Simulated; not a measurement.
C2H7BSiZn (`[CH3][Zn][CH]1B[SiH2]1`) at its PBE0-D4/def2-TZVP geometry, where that method's forces vanish. Charge 0, multiplicity 1.

```tsv
atom	x (Å)	y (Å)	z (Å)
C1	0.478	1.812	1.752
Zn2	-0.161	0.596	0.387
C3	-1.031	-0.487	-1.018
B4	-1.089	-1.929	-0.736
Si5	0.659	-1.321	-1.310
H6	1.213	2.504	1.336
H7	0.955	1.251	2.559
H8	-0.345	2.391	2.174
H9	-1.761	0.182	-1.474
H10	-1.876	-2.812	-0.629
H11	1.694	-0.752	-0.378
H12	1.264	-1.435	-2.663
```

For each bond, give half the difference of the two atoms' forces along it (eV/Å; positive pushes the atoms apart) under PBE-D4, r2SCAN-D4, B3LYP-D4, ωB97M-V in def2-TZVPP. (Best estimate.)

Computed: 
| bond | length (Å) | PBE-D4 | r2SCAN-D4 | B3LYP-D4 | ωB97M-V |
| --- | --- | --- | --- | --- | --- |
| C1–Zn2 | 1.936 | -0.06 | -0.05 | 0.09 | 0.01 |
| C1–H6 | 1.092 | 0.12 | 0.01 | -0.07 | -0.05 |
| C1–H7 | 1.092 | 0.12 | 0.01 | -0.07 | -0.04 |
| C1–H8 | 1.092 | 0.12 | 0.00 | -0.07 | -0.05 |
| Zn2–C3 | 1.976 | -0.04 | -0.07 | 0.05 | 0.01 |
| C3–B4 | 1.470 | 0.13 | 0.08 | 0.04 | 0.05 |
| C3–Si5 | 1.907 | 0.20 | 0.07 | 0.18 | 0.08 |
| C3–H9 | 1.090 | 0.05 | 0.00 | -0.08 | -0.08 |
| B4–Si5 | 1.938 | 0.11 | 0.08 | 0.17 | 0.11 |
| B4–H10 | 1.187 | 0.00 | -0.07 | -0.14 | -0.12 |
| Si5–H11 | 1.504 | 0.03 | -0.04 | -0.09 | -0.09 |
| Si5–H12 | 1.486 | 0.05 | -0.01 | -0.14 | -0.15 |

B3LYP here is the variant with VWN-RPA as its local correlation; programs differ in this.

Wall times of runs on this molecule (12 atoms): PBE-D4/def2-TZVPP single point, 2.7 s; PBE0-D4/def2-TZVPP single point, 3.5 s; B3LYP-D4/def2-TZVPP single point, 6 s; B97M-V/def2-TZVPP single point, 7.5 s; PBE0-D4/def2-TZVP relaxation, 96 s; PBE0-D4/def2-TZVP vibrational analysis, 2.9 min. They ran on 4 threads of Intel Xeon Platinum 8488C. The hosts were shared with other jobs. The program was a development build.
